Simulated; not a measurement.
C3+, configuration [He] 2s0.5 2p0.5 (fractional occupations, a model configuration).

All-electron calculation, scalar-relativistic Kohn-Sham, PW91, spin-unpolarised, spherical densities, finite nucleus; Fermi nuclear charge, rms radius 2.4702 fm; without spin polarisation the odd electron is poorly described. Program: a radial shooting solver on a logarithmic mesh with Libxc functionals.

Energy parts (eV):
total: -941.083
kinetic: 940.172
electron-nucleus: -2030.105
Hartree: 255.687
exchange-correlation: -106.836

Orbitals (lengths in bohr, moments of r in powers of bohr; r(max) is where P^2 peaks; r(90%) holds 90 % of the orbital's charge):
orbital,occ.,eigenvalue (eV),r(max),<r>,<1/r>,r(90%)
1s,2,-331.5667,0.1736,0.2692,5.669,0.483
2s,0.5,-55.7337,1.082,1.286,1.132,1.98
2p,0.5,-47.7023,0.9495,1.203,1.059,1.95

The highest occupied level is 2p at -47.702 eV. The density falls to 0.001 e/bohr^3 at r = 2.46 bohr.

The calculation behind this needed 0.05 s (wall time) on one thread (processor not recorded).
